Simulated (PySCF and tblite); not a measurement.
¹³C shifts against TMS: measured, and computed as averages over conformers at 298.15 K (GIAO WP04/pcSseg-1 (IEF-PCM, chloroform); weights B3LYP-D3(BJ)/def2-TZVP (IEF-PCM, chloroform) // PBE0-D3(BJ)/def2-SVP; PySCF, tblite).

```tsv
molecule	atom	computed (ppm)	measured (ppm)
[CH3:1][CH2:2][CH2:3][OH:4]	C1	13.9	10.3
[CH3:1][CH2:2][CH2:3][C:4]([CH3:5])=[O:6]	C1	16.9	13.5
[CH3:1][CH:2]([CH3:3])[C:4]([NH2:5])=[O:6]	C1/C3	22.9	19.5
[CH3:1][CH2:2][CH2:3][C:4]([CH3:5])=[O:6]	C2	23.0	17.5
[CH3:1][CH2:2][CH2:3][OH:4]	C2	31.0	25.9
[CH3:1][CH:2]([CH3:3])[C:4]([NH2:5])=[O:6]	C2	41.5	34.9
[CH3:1][CH2:2][CH2:3][C:4]([CH3:5])=[O:6]	C3	47.4	45.2
[CH3:1][CH2:2][CH2:3][OH:4]	C3	68.7	?
[NH2:1][c:2]1[cH:3][cH:4][cH:5][c:6]([Br:7])[cH:8]1	C6	146.2	123.26
```

**Question.** Fit a straight line to the complete rows and predict the measured shift of C3 in CCCO.

**Answer.** measured = -0.26 + 0.8523·computed (8 points, rms 2.0 ppm, correlation 0.998). At 68.7 this gives 58.3 ppm; the measured value is 64.2 ppm, so the fit is off by 5.9.

Spin–orbit effects are left out, so carbons that carry Cl, Br or I come out too high.

Measured: Pretsch, Buehlmann, Badertscher, Structure Determination of Organic Compounds, 4th ed. (2009) (not stated per compound (mostly CDCl3 or CCl4)); Viesser, Ducati, Tormena, Autschbach, PCCP 2018 (ESI) (CDCl3).

For scale, the study of CCCO took 100 s on 1 thread of Arm Neoverse V2 (shared host) (rough), launched as `OMP_NUM_THREADS=1 python ens_run.py task.json out`.
